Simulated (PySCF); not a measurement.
A side-by-side comparison of computed properties.

First species: C8H8O2.
InChI=1S/C8H8O2/c1-2-3-6-7(9)4-5-8(6)10/h6H,4-5H2,1H3

Second species: C7H13OPSi.
Bonds: C1–C2 (triple), C2–C3, C3–P4, P4–C5, C5–Si6, P4–C7, C7–C8, C8–C9, C8–O10 (double). Hydrogens: H11 on C1; H12, H13 on C3; H14, H15 on C5; H16, H17, H18 on Si6; H19, H20 on C7; H21, H22, H23 on C9.

Levels: PBE0/pcSseg-1 for HOMO energy, LUMO energy and HOMO–LUMO gap. Geometries: GFN2-xTB. Each species is one conformer at its optimised geometry, gas phase, non-relativistic unless stated. Electronic properties by PySCF.

Dipoles, sizes and rotational constants follow the conformer. The torsions of the flexible species, by atom-mapped SMILES:
- `[CH:1]#[C:2][CH2:3][P:4]([CH2:5][SiH3:6])[CH2:7][C:8]([CH3:9])=[O:10]`: C2–C3–P4–C5 -171°, C3–P4–C5–Si6 166°, C3–P4–C7–C8 -46°, P4–C7–C8–C9 109°

The conformers of `CC#CC1C(=O)CCC1=O` aren't listed.

```
     property  column X  column Y
  HOMO energy  -6.97 eV  -6.75 eV
  LUMO energy  -1.40 eV  -0.70 eV
HOMO–LUMO gap   5.57 eV   6.05 eV
```

Q: Which column belongs to which species?

A: Column X is the first species and column Y the second. The first has 18 atoms and 72 electrons, the second 23 and 92.

Q: How does each property change from the first species to the second?

A: HOMO energy +0.22 eV; LUMO energy +0.70 eV; HOMO–LUMO gap +0.48 eV.

Timing: of two timed runs behind this (PBE0/pcSseg-1 NMR shielding; inputs of 18 to 23 atoms), the shorter took 68 s of wall time and the longer 3.7 min, on one thread of Intel Xeon at 2.7 GHz (where recorded). Some hosts were shared with other jobs, which can slow a run.
